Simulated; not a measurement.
The numbers below are computed, except where a source is named.
All-electron atom: the tantalum ion Ta2+ in [Xe] 4f14 5d3. Level of theory: scalar-relativistic Kohn-Sham, PW91, spin-polarised, spherical densities, finite nucleus; open shells are filled with parallel spins first (spin-orbit coupling, left out, can overturn this in heavy ions); Fermi nuclear charge, rms radius 5.3507 fm (a radial shooting solver on a logarithmic mesh with Libxc functionals).

Unscreened Slater integrals over Kohn-Sham orbitals (cm^-1). They are taken over the spin-up orbitals.

\begin{tabular}{lr}
integral & value \\ \hline
F0(5d,5d) & 100790 \\
F2(5d,5d) & 51855 \\
F4(5d,5d) & 33942 \\
F0(5d,4f) & 131060 \\
F2(5d,4f) & 29021 \\
F4(5d,4f) & 13506 \\
G1(5d,4f) & 11945 \\
G3(5d,4f) & 9948.1 \\
G5(5d,4f) & 7635.1 \\
F0(5d,5p) & 118500 \\
F2(5d,5p) & 55825 \\
G1(5d,5p) & 64907 \\
G3(5d,5p) & 39794 \\
F0(5d,5s) & 123090 \\
G2(5d,5s) & 39812 \\
F0(4f,4f) & 317400 \\
F2(4f,4f) & 151640 \\
F4(4f,4f) & 95304 \\
F6(4f,4f) & 68613 \\
F0(4f,5p) & 186180 \\
F2(4f,5p) & 59827 \\
G2(4f,5p) & 27893 \\
G4(4f,5p) & 22063 \\
F0(4f,5s) & 211580 \\
G3(4f,5s) & 34866 \\
F0(5p,5p) & 152520 \\
F2(5p,5p) & 82045 \\
F0(5p,5s) & 163840 \\
G1(5p,5s) & 108800 \\
F0(5s,5s) & 178890 \\
\end{tabular}

Derived for the open shells (J is the average intra-shell exchange parameter used in DFT+U). 5d: Racah B = F2/49 - 5 F4/441 = 673.4 cm^-1, C = 35 F4/441 = 2694 cm^-1, C/B = 4.00, F4/F2 = 0.655, J = (F2 + F4)/14 = 6128 cm^-1.

Time and hardware: the calculation behind this needed 0.31 s of wall time on one thread (processor not recorded).
